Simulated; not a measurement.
Program: an electronic-structure code.

Input:

```yaml
crystal:
  periodic: [false, false, false]
  atoms:
    - { symbol: Zn, position_ang: [-1.056839, -0.042391, 0.687188] }
    - { symbol: O, position_ang: [0.720766, 0.111939, 0.148772] }
    - { symbol: C, position_ang: [1.433351, -0.576223, -0.846027] }
    - { symbol: O, position_ang: [-2.625512, -0.696292, 1.222981] }
    - { symbol: H, position_ang: [0.316722, 1.467647, 0.223649] }
    - { symbol: F, position_ang: [-0.47557, 2.050419, 0.507941] }
    - { symbol: H, position_ang: [2.488471, -0.248461, -0.845994] }
    - { symbol: H, position_ang: [1.03034, -0.401751, -1.863907] }
    - { symbol: H, position_ang: [1.428815, -1.667045, -0.666247] }
    - { symbol: H, position_ang: [-3.260545, 0.002359, 1.431646] }
magnetization:
  spin_polarized: true
  initial_magnetization: 1
basis:
  gaussian: { orbitals: def2-SVP }
hamiltonian:
  xc: b3lyp
  dispersion: d4
neb:
  order_check: false
  images: 5
  f_tol: 0.05
  max_iterations: 8
  spring: 0.1
  final_atoms:
    - { symbol: Zn, position_ang: [-1.24954888, 0.61341175, 0.76537785] }
    - { symbol: O, position_ang: [0.79228209, 0.21054505, 0.2765657] }
    - { symbol: C, position_ang: [1.32568162, -0.56539544, -0.78686738] }
    - { symbol: O, position_ang: [-2.29443531, -0.80136327, 1.09314031] }
    - { symbol: H, position_ang: [0.85463862, 1.17468967, 0.10194387] }
    - { symbol: F, position_ang: [-0.62558911, 2.28022194, 0.42816045] }
    - { symbol: H, position_ang: [2.42001534, -0.44391326, -0.85158795] }
    - { symbol: H, position_ang: [0.87717063, -0.29869554, -1.76036454] }
    - { symbol: H, position_ang: [1.10173208, -1.61990058, -0.57399107] }
    - { symbol: H, position_ang: [-3.20194807, -0.54939933, 1.30762476] }
  initial_path:
    images:
      - { positions_ang: [[-1.056839, -0.042391, 0.687188], [0.720766, 0.111939, 0.148772], [1.433351, -0.576223, -0.846027], [-2.625512, -0.696292, 1.222981], [0.316722, 1.467647, 0.223649], [-0.47557, 2.050419, 0.507941], [2.488471, -0.248461, -0.845994], [1.03034, -0.401751, -1.863907], [1.428815, -1.667045, -0.666247], [-3.260545, 0.002359, 1.431646]] }
      - { positions_ang: [[-1.1782276, -0.12010745, 0.62247922], [0.73170221, 0.01112856, 0.16848136], [1.48315817, -0.55091231, -0.85629912], [-2.67738288, -0.60353887, 1.32988184], [0.31106219, 1.31121836, 0.21494316], [-0.54095061, 1.93507407, 0.43666565], [2.50701684, -0.16536688, -0.80310774], [1.07476698, -0.32489814, -1.85365633], [1.53644762, -1.63765356, -0.74940136], [-3.24759392, 0.14525723, 1.49001532]] }
      - { positions_ang: [[-1.2996162, -0.19782391, 0.55777043], [0.74263843, -0.08968189, 0.18819072], [1.53296534, -0.52560162, -0.86657124], [-2.72925376, -0.51078574, 1.43678268], [0.30540238, 1.15478971, 0.20623732], [-0.60633121, 1.81972915, 0.36539029], [2.52556268, -0.08227275, -0.76022148], [1.11919397, -0.24804528, -1.84340565], [1.64408023, -1.60826212, -0.83255572], [-3.23464285, 0.28815546, 1.54838464]] }
      - { positions_ang: [[-1.42100481, -0.27554036, 0.49306165], [0.75357464, -0.19049233, 0.20790008], [1.58277251, -0.50029093, -0.87684336], [-2.78112464, -0.41803262, 1.54368353], [0.29974257, 0.99836107, 0.19753148], [-0.67171182, 1.70438422, 0.29411494], [2.54410852, 0.00082137, -0.71733521], [1.16362095, -0.17119242, -1.83315498], [1.75171285, -1.57887068, -0.91571008], [-3.22169177, 0.43105368, 1.60675396]] }
      - { positions_ang: [[-1.36385283, 0.02077701, 0.58383371], [0.76647712, -0.0568132, 0.23078862], [1.49707555, -0.52199243, -0.84685136], [-2.61889487, -0.5458095, 1.39350245], [0.48470792, 1.05713727, 0.16566894], [-0.65633758, 1.89633012, 0.33879677], [2.50274412, -0.14742351, -0.76208613], [1.06813751, -0.21369346, -1.8088915], [1.53505259, -1.59254731, -0.80180374], [-3.21511054, 0.10423601, 1.50704423]] }
      - { positions_ang: [[-1.30670086, 0.31709438, 0.67460578], [0.77937961, 0.07686592, 0.25367716], [1.41137858, -0.54369394, -0.81685937], [-2.45666509, -0.67358638, 1.24332138], [0.66967327, 1.11591347, 0.13380641], [-0.64096334, 2.08827603, 0.38347861], [2.46137973, -0.29566838, -0.80683704], [0.97265407, -0.2561945, -1.78462802], [1.31839233, -1.60622395, -0.68789741], [-3.20852931, -0.22258166, 1.40733449]] }
      - { positions_ang: [[-1.24954888, 0.61341175, 0.76537785], [0.79228209, 0.21054505, 0.2765657], [1.32568162, -0.56539544, -0.78686738], [-2.29443531, -0.80136327, 1.09314031], [0.85463862, 1.17468967, 0.10194387], [-0.62558911, 2.28022194, 0.42816045], [2.42001534, -0.44391326, -0.85158795], [0.87717063, -0.29869554, -1.76036454], [1.10173208, -1.61990058, -0.57399107], [-3.20194807, -0.54939933, 1.30762476]] }
```

Command:

```bash
$ dft run input.yaml --threads 2 --pin off --max-ram 3072MiB --backend cpu --events-out ev --progress --plain --runs-dir out
```

What happens when this is run?

The input was rejected before any iteration.

```
Error: a molecule whose nuclei and cores have a total charge of 66 cannot have a net charge of 0 together with 1 unpaired electrons
```

The B3LYP-D4/def2-SVP path search behind this (10 atoms in its input) lasted 0.03 s of wall time on 2 threads of Arm Neoverse V1. The host was shared, and the program was a development build.
